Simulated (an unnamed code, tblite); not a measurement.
Forces on W(C6H5iPr)(CO)3 (C₁₂H₁₂O₃W) at its PBE-D4/def2-SVP geometry. Charge 0, multiplicity 1.

In the def2 sets W takes a core potential; there is no spin–orbit coupling. The xTB rows come from tblite. Single mean-field runs in def2-TZVP are fitted with def2-universal-jkfit. Another isomer (singlet) lies 0.36 eV lower at PBE0-D4/def2-TZVP; other spin states weren't run for this one.

GFN1-xTB (tblite), largest force 1.90 eV/Å:

```xyz
28
positions Å, forces eV/Å
C    -0.317    0.569    0.295   -0.563   -0.175   -0.702
C     0.061    0.818    1.747    0.413    0.237   -0.148
C    -0.737    2.023    2.281   -0.402    0.321    0.233
C    -0.097   -0.407    2.653   -0.252   -0.358    0.431
C     0.288    1.381   -0.735   -0.084   -0.478   -0.298
C    -0.064    1.203   -2.099   -0.079   -0.223    0.506
C    -1.076    0.256   -2.475    0.241   -0.283    0.569
C    -1.673   -0.545   -1.465    0.401    0.348   -0.070
C    -1.324   -0.368   -0.082    0.509    0.175   -0.246
C     0.414   -2.872   -1.365   -0.255   -1.628   -0.047
C     2.172   -1.208   -0.059    1.305   -0.234    1.103
C     1.949   -1.093   -2.802    1.026   -0.118   -1.296
O     0.213   -4.025   -1.391    0.295    1.857    0.049
O     3.032   -1.332    0.728   -1.420    0.235   -1.244
O     2.686   -1.163   -3.708   -1.187    0.136    1.455
W     0.656   -0.899   -1.302    0.246   -0.262    0.020
H     1.138    1.096    1.740   -0.341   -0.037    0.117
H    -0.421    2.274    3.313   -0.114   -0.190   -0.553
H    -1.823    1.797    2.302    0.580    0.062   -0.033
H    -0.592    2.924    1.650    0.013   -0.553    0.259
H    -1.163   -0.689    2.785    0.545    0.176   -0.126
H     0.304   -0.187    3.662   -0.139   -0.062   -0.545
H     0.448   -1.283    2.250   -0.221    0.448    0.125
H     1.064    2.108   -0.459   -0.402   -0.154   -0.106
H     0.437    1.802   -2.873   -0.297   -0.113    0.295
H    -1.348    0.121   -3.530   -0.006    0.169    0.416
H    -2.419   -1.303   -1.740    0.161    0.378    0.130
H    -1.806   -0.996    0.678    0.028    0.325   -0.294
```

GFN2-xTB (tblite), largest force 2.35 eV/Å:

```
C -0.468 -0.156 -0.555
C 0.336 0.186 -0.197
C -0.336 0.276 0.207
C -0.211 -0.338 0.347
C -0.179 -0.440 -0.282
C -0.061 -0.243 0.451
C 0.181 -0.168 0.531
C 0.397 0.292 -0.024
C 0.423 0.219 -0.272
C 0.067 -1.567 -0.069
C 1.319 -0.427 0.903
C 1.128 -0.359 -1.105
O 0.315 2.271 0.060
O -1.747 0.309 -1.545
O -1.505 0.203 1.785
W 0.587 -0.575 0.060
H -0.382 -0.084 0.101
H -0.160 -0.194 -0.632
H 0.633 0.087 -0.018
H -0.027 -0.557 0.323
H 0.613 0.211 -0.097
H -0.186 -0.085 -0.617
H -0.270 0.513 0.153
H -0.439 -0.208 -0.100
H -0.333 -0.137 0.328
H 0.026 0.170 0.475
H 0.182 0.420 0.143
H 0.097 0.376 -0.354
```

PBE-D4/def2-TZVP (unnamed code), largest force 0.42 eV/Å:

```
C -0.071 -0.016 -0.118
C 0.212 0.045 -0.055
C -0.142 0.174 0.079
C -0.038 -0.184 0.132
C 0.039 -0.045 0.003
C 0.046 0.018 -0.034
C 0.024 -0.038 -0.026
C -0.014 -0.047 -0.023
C 0.041 -0.026 0.003
C -0.088 -0.265 -0.005
C 0.186 0.003 0.214
C 0.153 0.017 -0.238
O 0.095 0.404 0.004
O -0.291 0.022 -0.304
O -0.250 0.006 0.335
W 0.036 -0.038 0.013
H -0.250 -0.059 0.012
H -0.073 -0.080 -0.271
H 0.280 0.048 -0.003
H -0.028 -0.240 0.157
H 0.271 0.083 -0.039
H -0.098 -0.042 -0.268
H -0.151 0.238 0.110
H -0.216 -0.214 -0.076
H -0.141 -0.182 0.225
H 0.086 0.033 0.311
H 0.226 0.214 0.079
H 0.155 0.171 -0.218
```

Wall times with 28 atoms in the input: PBE-D4/def2-TZVP single point in the unnamed code, 4.2 s on one NVIDIA H100 GPU, with 2 threads of AMD EPYC 7R13. The times give a sense of scale. The hosts and some GPUs were shared, and the unnamed code was a development build.
